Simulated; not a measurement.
Species: Np+. Configuration: [Rn] 5f6 (not the ground configuration). Method: Dirac Kohn-Sham, PBE, spin-unpolarised, spherical densities, point nucleus; open shells fill j = l - 1/2 first; computed with a radial shooting solver on a logarithmic mesh with Libxc functionals.

Radial electron density D(r) = 4 pi r^2 rho(r):

r (bohr),D(r) (e/bohr)
0.0005397,10.91
0.0007314,16.44
0.0009833,24.21
0.001333,35.42
0.001806,50.62
0.002428,69.55
0.003291,92.45
0.00446,116.2
0.005997,135.4
0.008127,145.0
0.01101,141.0
0.01493,129.9
0.02007,128.8
0.0272,150.2
0.03686,177.4
0.04956,173.3
0.06717,147.8
0.09103,158.7
0.1224,174.4
0.1659,129.2
0.2248,112.0
0.3022,125.9
0.4096,78.15
0.5551,43.52
0.7463,36.62
1.011,21.89
1.371,12.67
1.843,7.345
2.498,2.769
3.385,0.6669
4.551,0.1420
6.168,0.02944

D(r) has 4 maxima, at r = 0.00860, 0.0416, 0.116, 0.286 bohr, and minima at 0.0178, 0.0728, 0.206 bohr, inside which lie 2.08, 10.84, 30.25 electrons.

The calculation behind this took 0.32 s (wall time) on one thread (processor not recorded).
